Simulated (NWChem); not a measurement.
System: Al₂H₂F₄; SMILES of its parts [F][AlH][F].[F][AlH][F]

```xyz
8

Al     0.0000     1.2669     0.0000
Al     0.0000    -1.2669     0.0000
H      0.0000     0.0000     1.1800
F      1.4569     2.0432     0.0000
F     -1.4569     2.0432     0.0000
H      0.0000     0.0000    -1.1800
F      1.4569    -2.0432     0.0000
F     -1.4569    -2.0432     0.0000
```
Atoms are numbered in this order, from 1.

Computed with NWChem. Pople sets run with spherical d functions. All runs use the structure optimised with PBE0/def2-SVP. Total energies compare along this basis series because the functional is fixed.

| level | basis functions | energy (Ha) | highest occupied level (eV) | orbital gap (eV) |
|---|---|---|---|---|
| PBE/STO-3G | 40 | -873.2460 | -2.43 | 5.75 |
| PBE/3-21G | 66 | -880.1773 | -8.59 | 6.17 |
| PBE/6-31G* | 96 | -885.0243 | -8.78 | 6.30 |
| PBE/6-31+G* | 120 | -885.0689 | -9.20 | 6.30 |
| PBE/6-311G** | 136 | -885.2003 | -9.00 | 6.30 |
| PBE/6-311++G** | 162 | -885.2216 | -9.23 | 6.26 |
| PBE/def2-TZVPD | 264 | -885.3012 | -9.14 | 6.32 |
